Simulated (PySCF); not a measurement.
Identify the unknown among the candidates.

All candidates are C6H7NOS.

* NMR, other nuclei: isotropic shieldings of nuclei other than C and H, by class: -80 (1 N), 294 (1 O), 182 (1 S) ppm [GIAO PBE0/pcSseg-1]
* 13C NMR: chemical shifts (computed TMS as zero) by class: 182.8 (1 C), 154.2 (1 C), 143.9 (1 C), 128.2 (1 C), 124.4 (1 C), 49.8 (1 C) ppm [GIAO PBE0/pcSseg-1]
* Triplet: lowest triplet excitation (Tamm–Dancoff): 3.93 eV [TDA PBE0/def2-SVPD]
* Rotational structure: rotational constants A, B, C: 3.174, 1.016, 0.843 GHz [GFN2-xTB]
* Polarisability: 99.7 au [PBE0/def2-SVPD]
* UV, strongest line: among the 8 lowest singlet transitions: S5 at 5.67 eV (218 nm, f = 0.083) [TDDFT PBE0/def2-SVPD]
* Dipole: 3.81 D [PBE0/def2-SVPD]
* UV, first state: lowest singlet excitation: 4.35 eV (285 nm, f = 0.018) [TDDFT PBE0/def2-SVPD]
* 1H NMR: chemical shifts (computed TMS as zero) by class: 8.86 (1 H), 8.38 (1 H), 8.27 (1 H), 7.44 (1 H), 2.62 (3 H) ppm [GIAO PBE0/pcSseg-1]

Electronic properties: PySCF, gas phase, density fitting. Levels stand in brackets. One conformer (not necessarily the lowest) at the GFN2-xTB geometry, without solvent, vibrations or thermal averaging. NMR values are class means; diastereotopic atoms form classes of their own.

Question: Which candidate is it?
A. `C[S@@](=O)c1ccccn1`
B. `C[C@@H](C#CC(N)=S)C=O`
C. `CNc1ccsc1C=O`
D. `[H]/N=C/c1ccc(CO)s1`

Answer: A. It is `C[S@@](=O)c1ccccn1`. Numbering: `[CH3:1][S@@:2](=[O:3])[c:4]1[cH:5][cH:6][cH:7][cH:8][n:9]1`. 6 carbons fall into 6 classes; from least to most shielded: substituted aromatic carbon [C4] (182.8 ppm), aromatic CH next to a ring nitrogen [C8] (154.2 ppm), aromatic CH carbon [C6] (143.9 ppm), aromatic CH carbon [C7] (128.2 ppm), aromatic CH carbon [C5] (124.4 ppm), S-methyl carbon [C1] (49.8 ppm). Hydrogen classes from least to most shielded: 1 H on an aromatic CH next to a ring nitrogen, C8 (8.86 ppm), 1 H on an aromatic CH carbon, C5 (8.38 ppm), 1 H on an aromatic CH carbon, C6 (8.27 ppm), 1 H on an aromatic CH carbon, C7 (7.44 ppm), 3 H on an S-methyl carbon, C1 (2.62 ppm, a mean of values up to 0.6 ppm apart in this geometry). The other shieldings belong to: -80 ppm, pyridine-type nitrogen [N9]; 294 ppm, sulfinyl oxygen [O3]; 182 ppm, sulfinyl sulfur [S2]. S1 is mainly HOMO→LUMO (weight 0.92); the largest Löwdin shares of the orbital it empties are 0.45 on the sulfinyl oxygen, 0.29 on the sulfinyl sulfur, 0.07 on the S-methyl carbon and 0.06 on the substituted aromatic carbon, of the orbital it fills 0.22 on an aromatic CH carbon, 0.22 on the pyridine-type nitrogen, 0.15 on the substituted aromatic carbon and 0.13 on an aromatic CH carbon. The optimised geometry has point group C1 and is an asymmetric top.

The others, at the same levels:
- `C[C@@H](C#CC(N)=S)C=O` fails: its computed 13C shifts are 199.4 (1 C), 189.1 (1 C), 103.1 (1 C), 88.1 (1 C), 42.2 (1 C), 16.3 (1 C) ppm, 1H shifts are 9.47 (1 H), 6.70 (1 H), 6.01 (1 H), 3.16 (1 H), 1.59 (3 H) ppm and rotational constant A is 2.575 GHz (against 3.174 GHz).
- `CNc1ccsc1C=O` fails: its computed 13C shifts are 185.1 (1 C), 161.1 (1 C), 146.1 (1 C), 117.7 (1 C), 117.7 (1 C), 31.2 (1 C) ppm, 1H shifts are 9.74 (1 H), 8.91 (1 H), 7.37 (1 H), 6.54 (1 H), 3.07 (3 H) ppm and rotational constant A is 1.916 GHz (against 3.174 GHz).
- `[H]/N=C/c1ccc(CO)s1` fails: its computed 13C shifts are 164.1 (1 C), 160.3 (1 C), 155.9 (1 C), 138.1 (1 C), 133.2 (1 C), 64.2 (1 C) ppm, 1H shifts are 10.85 (1 H), 8.85 (1 H), 7.31 (1 H), 7.31 (1 H), 4.92 (2 H), 0.47 (1 H) ppm and rotational constant A is 3.547 GHz (against 3.174 GHz).

Each candidate is one conformer, not necessarily the lowest. Dipoles, sizes and rotational constants follow the conformer. The torsions of the flexible species, by atom-mapped SMILES:
- `[CH3:1][S@@:2](=[O:3])[c:4]1[cH:5][cH:6][cH:7][cH:8][n:9]1`: C1–S2–C4–C5 -116°
- `[CH3:1][C@@H:2]([C:3]#[C:4][C:5]([NH2:6])=[S:7])[CH:8]=[O:9]`: C1–C2–C8–O9 137°, H–N6–C5–C4 -1°, H–N6–C5–C4 -179°
- `[CH3:1][NH:2][c:3]1[cH:4][cH:5][s:6][c:7]1[CH:8]=[O:9]`: C1–N2–C3–C4 0°, S6–C7–C8–O9 180°
- `[H]/[N:1]=[CH:2]/[c:3]1[cH:4][cH:5][c:6]([CH2:7][OH:8])[s:9]1`: N1–C2–C3–C4 180°, C5–C6–C7–O8 82°, H–O8–C7–C6 59°

Run times: 6 timed runs behind this (inputs of 16 atoms) needed 24 to 81 s of wall time each (median 47 s), on one thread of Arm Neoverse V1 or Intel Xeon at 2.7 GHz (where recorded). For example: PBE0/pcSseg-1 NMR shielding (4 runs), 24 to 55 s each; TDDFT PBE0/def2-SVPD, 44 s. This isn't a like-for-like benchmark. Some hosts were shared with other jobs.
